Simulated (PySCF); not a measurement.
## Finite-field polarisability of B⁻ (boron, charge -1)

[He] 2s2 2p2, high-spin 3P determinant. Calculation: PySCF 2.14, in aug-cc-pwCVDZ; no relativity, point nucleus. Frozen: 1s2. Energy changes in a uniform field (μhartree):

```
axis  F (au)        HF       MP2      CCSD   CCSD(T)
   x  0.0023  -103.277  -103.616  -102.614  -104.283
   x  0.0046  -413.185  -414.532  -410.510  -417.212
   y  0.0013   -93.902   -90.684  -100.902  -101.972
   y  0.0026  -378.887  -362.121  -404.806  -408.634
```

By symmetry the remaining axis equals y.

(1) Derive α along x at CCSD(T) from the two fields.

(2) And the mean polarisability at each level?

The polarisability of an anion needs two sets of diffuse s and p functions; this basis lacks them, so these values show the method and not the converged property.

A double-zeta set is small for polarisabilities.

## Answers

(1) With ΔE = −αF²/2 − γF⁴/24, α = −(16 ΔE(F) − ΔE(2F))/(6F²) = 39.42 bohr³.

(2) The components xx, yy, zz at CCSD(T) are 39.42, 120.6, 120.6, the third axis being equal by symmetry to one of the two computed. Means: HF 86.88, MP2 84.64, CCSD 92.46, CCSD(T) 93.54 bohr³.
